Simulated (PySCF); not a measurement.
C₅H₅Cl, SMILES C=C(Cl)C#CC.

Coordinates come from a PBE-D3(BJ)/def2-SVP optimisation. The structure was generated by enumeration, and PubChem lists no compound with its InChIKey, so it may never have been made.

Two levels are set side by side: PBE/def2-TZVP (PySCF) and ωB97X/def2-TZVP (PySCF). Same geometry, gas phase. Differences are taken from unrounded values.

| quantity | ωB97X |
|---|---|
| orbital gap (eV) | 10.03 |
| highest occupied level (eV) | -9.12 |
| lowest empty level (eV) | 0.91 |
| dipole moment (D) | 2.21 |
| mean polarisability (bohr³) | 75.7 |

**Question.** What does PBE give, and how far is it from ωB97X? (An estimate is asked for; the answer gives what the named calculation found.)

**Answer.** 
| quantity | PBE | PBE minus ωB97X |
|---|---|---|
| orbital gap (eV) | 3.81 | -6.22 |
| highest occupied level (eV) | -5.85 | 3.28 |
| lowest empty level (eV) | -2.04 | -2.95 |
| dipole moment (D) | 2.23 | 0.02 |
| mean polarisability (bohr³) | 80.0 | 4.3 |

Without exact exchange PBE keeps part of each electron's self-repulsion, which lifts occupied levels and narrows the gap. PBE's more diffuse valence density responds more strongly to a field. Differences between two approximate levels are no errors against the true value.

Rough cost on one machine, each run with all the roots and properties that it gave: ωB97X against PBE within a factor of 2.
